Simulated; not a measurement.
Born–Oppenheimer molecular dynamics of CH6BFS (10 atoms, charge 0, multiplicity 1). It starts at the highest image of a converged band. Of that band: Neighbouring images differ by up to 1.8 eV, so the band resolves the path poorly. A vibrational analysis at the climbing image gives one clearly imaginary mode, 1417i cm⁻¹: a first-order saddle point.

Method: RHF/def2-SVP.

```json
{
 "ensemble": "NVE (velocity Verlet)",
 "time step": "0.5 fs",
 "steps asked": "200",
 "starting velocities drawn for": "100 K",
 "seed": "4343"
}
```

Frames 1 fs apart, positions in Å, forces in eV/Å.

Velocities at 5 fs (Å/ps):

```
B -0.76 -4.55 -0.89
H -0.42 -1.28 -6.11
F 1.98 0.14 0.62
C -2.25 -0.19 1.32
H -2.58 18.72 -2.29
H 7.12 -2.01 -1.12
H 3.01 8.38 2.80
S -0.05 0.61 -0.20
H -10.74 -2.58 -1.09
H 2.96 7.71 -3.81
```

```xyz
10
Properties=species:S:1:pos:R:3:forces:R:3 time_fs=5 energy_less_start_eV=0.043 T=59
B -0.108 0.211 0.218 0.33 -0.49 0.86
H -0.438 -0.306 1.393 0.20 0.18 -0.04
F 1.159 -0.159 -0.070 -0.32 0.11 -0.14
C -1.314 0.058 -0.765 -0.46 -0.11 -0.51
H -1.512 -0.991 -1.026 0.41 0.18 -0.06
H -2.272 0.414 -0.374 0.24 0.28 0.06
H -1.058 0.626 -1.665 -0.30 -0.17 -0.14
S -0.040 2.242 0.910 0.36 -0.37 0.33
H 1.248 2.201 1.303 -0.28 0.11 -0.15
H -0.267 0.770 1.551 -0.18 0.27 -0.21
10
Properties=species:S:1:pos:R:3:forces:R:3 time_fs=6 energy_less_start_eV=0.041 T=61
B -0.109 0.206 0.217 0.33 -0.59 0.87
H -0.438 -0.307 1.387 0.20 0.13 -0.02
F 1.161 -0.159 -0.069 -0.35 0.13 -0.17
C -1.316 0.058 -0.764 0.01 0.47 -0.64
H -1.513 -0.972 -1.029 0.31 -0.42 -0.21
H -2.264 0.414 -0.374 -0.07 0.40 0.20
H -1.057 0.633 -1.663 -0.34 -0.24 -0.04
S -0.040 2.242 0.910 0.05 -0.39 0.27
H 1.237 2.199 1.301 0.04 0.12 -0.06
H -0.265 0.779 1.546 -0.18 0.39 -0.20
10
Properties=species:S:1:pos:R:3:forces:R:3 time_fs=7 energy_less_start_eV=0.042 T=60
B -0.109 0.201 0.218 0.30 -0.71 0.82
H -0.435 -0.306 1.381 0.18 0.06 -0.01
F 1.162 -0.159 -0.069 -0.35 0.15 -0.19
C -1.319 0.058 -0.763 0.41 0.96 -0.69
H -1.511 -0.958 -1.034 0.19 -0.93 -0.32
H -2.257 0.417 -0.373 -0.31 0.46 0.30
H -1.059 0.638 -1.661 -0.35 -0.26 0.00
S -0.040 2.243 0.910 -0.28 -0.37 0.21
H 1.225 2.198 1.299 0.37 0.11 0.04
H -0.265 0.792 1.540 -0.16 0.54 -0.16
10
Properties=species:S:1:pos:R:3:forces:R:3 time_fs=8 energy_less_start_eV=0.027 T=75
B -0.109 0.195 0.219 0.25 -0.87 0.75
H -0.431 -0.305 1.374 0.15 -0.03 0.00
F 1.164 -0.159 -0.069 -0.34 0.16 -0.23
C -1.321 0.059 -0.763 0.59 1.14 -0.68
H -1.506 -0.951 -1.042 0.11 -1.08 -0.32
H -2.252 0.425 -0.369 -0.40 0.42 0.32
H -1.064 0.641 -1.659 -0.32 -0.22 -0.03
S -0.040 2.243 0.910 -0.53 -0.33 0.18
H 1.218 2.198 1.297 0.61 0.11 0.12
H -0.266 0.810 1.531 -0.13 0.71 -0.11
10
Properties=species:S:1:pos:R:3:forces:R:3 time_fs=9 energy_less_start_eV=-0.017 T=117
B -0.109 0.188 0.221 0.18 -1.09 0.66
H -0.426 -0.304 1.368 0.12 -0.13 -0.01
F 1.165 -0.158 -0.068 -0.30 0.19 -0.27
C -1.322 0.061 -0.764 0.50 0.94 -0.64
H -1.501 -0.955 -1.052 0.07 -0.80 -0.19
H -2.252 0.436 -0.362 -0.29 0.27 0.25
H -1.072 0.642 -1.658 -0.27 -0.13 -0.12
S -0.040 2.243 0.910 -0.60 -0.25 0.21
H 1.215 2.200 1.296 0.68 0.11 0.14
H -0.268 0.835 1.522 -0.10 0.90 -0.02
10
Properties=species:S:1:pos:R:3:forces:R:3 time_fs=10 energy_less_start_eV=-0.081 T=178
B -0.109 0.180 0.223 0.09 -1.38 0.56
H -0.419 -0.304 1.361 0.08 -0.22 -0.03
F 1.166 -0.158 -0.068 -0.24 0.22 -0.31
C -1.323 0.064 -0.765 0.24 0.52 -0.57
H -1.496 -0.967 -1.065 0.07 -0.24 0.02
H -2.254 0.451 -0.353 -0.05 0.05 0.11
H -1.082 0.641 -1.657 -0.20 -0.02 -0.25
S -0.040 2.244 0.910 -0.46 -0.12 0.28
H 1.220 2.202 1.297 0.53 0.11 0.10
H -0.271 0.869 1.512 -0.06 1.08 0.09
10
Properties=species:S:1:pos:R:3:forces:R:3 time_fs=11 energy_less_start_eV=-0.151 T=247
B -0.108 0.171 0.226 -0.02 -1.72 0.45
H -0.411 -0.307 1.354 0.04 -0.30 -0.05
F 1.167 -0.157 -0.068 -0.17 0.26 -0.37
C -1.324 0.067 -0.766 -0.02 0.10 -0.52
H -1.489 -0.980 -1.077 0.06 0.35 0.26
H -2.256 0.465 -0.343 0.20 -0.19 -0.05
H -1.095 0.641 -1.659 -0.13 0.08 -0.34
S -0.041 2.244 0.911 -0.15 0.13 0.37
H 1.229 2.205 1.298 0.24 0.11 0.01
H -0.275 0.912 1.504 -0.05 1.18 0.25
10
Properties=species:S:1:pos:R:3:forces:R:3 time_fs=12 energy_less_start_eV=-0.228 T=321
B -0.108 0.161 0.229 -0.14 -2.07 0.32
H -0.404 -0.312 1.347 0.01 -0.35 -0.07
F 1.168 -0.156 -0.068 -0.09 0.30 -0.44
C -1.325 0.070 -0.768 -0.15 -0.16 -0.51
H -1.482 -0.990 -1.087 0.02 0.77 0.43
H -2.257 0.478 -0.333 0.37 -0.39 -0.17
H -1.108 0.641 -1.665 -0.07 0.13 -0.36
S -0.042 2.244 0.911 0.24 0.57 0.38
H 1.240 2.209 1.300 -0.11 0.11 -0.08
H -0.280 0.967 1.498 -0.08 1.08 0.50
10
Properties=species:S:1:pos:R:3:forces:R:3 time_fs=13 energy_less_start_eV=-0.309 T=399
B -0.108 0.149 0.232 -0.24 -2.36 0.15
H -0.396 -0.320 1.339 -0.02 -0.35 -0.04
F 1.169 -0.155 -0.069 -0.01 0.33 -0.51
C -1.327 0.073 -0.770 -0.11 -0.18 -0.55
H -1.475 -0.993 -1.093 -0.05 0.92 0.51
H -2.254 0.487 -0.324 0.41 -0.50 -0.23
H -1.123 0.642 -1.673 -0.03 0.11 -0.28
S -0.042 2.244 0.911 0.66 1.34 0.20
H 1.251 2.215 1.300 -0.40 0.11 -0.16
H -0.285 1.032 1.496 -0.20 0.59 0.90
10
Properties=species:S:1:pos:R:3:forces:R:3 time_fs=14 energy_less_start_eV=-0.376 T=463
B -0.107 0.134 0.236 -0.31 -2.49 -0.08
H -0.388 -0.332 1.330 -0.06 -0.32 0.06
F 1.170 -0.154 -0.069 0.05 0.34 -0.56
C -1.328 0.075 -0.773 0.12 -0.01 -0.62
H -1.468 -0.988 -1.094 -0.14 0.79 0.49
H -2.247 0.491 -0.318 0.31 -0.52 -0.22
H -1.137 0.644 -1.685 0.00 0.05 -0.11
S -0.042 2.245 0.912 1.05 2.43 -0.26
H 1.258 2.221 1.300 -0.57 0.10 -0.20
H -0.292 1.103 1.504 -0.43 -0.37 1.50
10
Properties=species:S:1:pos:R:3:forces:R:3 time_fs=15 energy_less_start_eV=-0.424 T=510
B -0.108 0.118 0.239 -0.35 -2.39 -0.35
H -0.381 -0.347 1.322 -0.11 -0.28 0.21
F 1.171 -0.153 -0.070 0.10 0.31 -0.59
C -1.329 0.078 -0.776 0.46 0.30 -0.66
H -1.463 -0.975 -1.090 -0.25 0.40 0.36
H -2.238 0.491 -0.314 0.09 -0.46 -0.13
H -1.152 0.647 -1.697 0.04 -0.02 0.09
S -0.042 2.246 0.912 1.34 3.51 -0.91
H 1.259 2.228 1.297 -0.59 0.08 -0.19
H -0.303 1.170 1.526 -0.72 -1.45 2.17
10
Properties=species:S:1:pos:R:3:forces:R:3 time_fs=16 energy_less_start_eV=-0.511 T=595
B -0.108 0.099 0.242 -0.35 -2.12 -0.61
H -0.375 -0.365 1.317 -0.16 -0.25 0.37
F 1.172 -0.152 -0.072 0.13 0.26 -0.60
C -1.330 0.081 -0.780 0.84 0.65 -0.62
H -1.460 -0.958 -1.083 -0.37 -0.16 0.16
H -2.227 0.486 -0.311 -0.19 -0.33 -0.01
H -1.166 0.649 -1.709 0.09 -0.07 0.25
S -0.042 2.249 0.912 1.34 3.83 -1.32
H 1.255 2.237 1.293 -0.46 0.06 -0.13
H -0.322 1.223 1.568 -0.86 -1.87 2.50
```

Of the whole run (100 fs, mean temperature of the second half 1570 K): The conserved energy stayed within 0.19 meV per atom of its start (net change 0.027 meV per atom), so the integration is sound. The kinetic energy rose, since the run started high on the potential surface and went downhill. It ends in pieces (CH4BF + H2S), so much of that is their flight and rotation, not heat. A run of 0.1 ps of so small a system gives no equilibrium averages. The orbitals stay closed-shell, which can raise the energy where a bond breaks towards radicals; this wasn't checked here.

The run took 3.6 min on 1 thread of Arm Neoverse V2, on a shared host, peak memory 0.16 GiB.
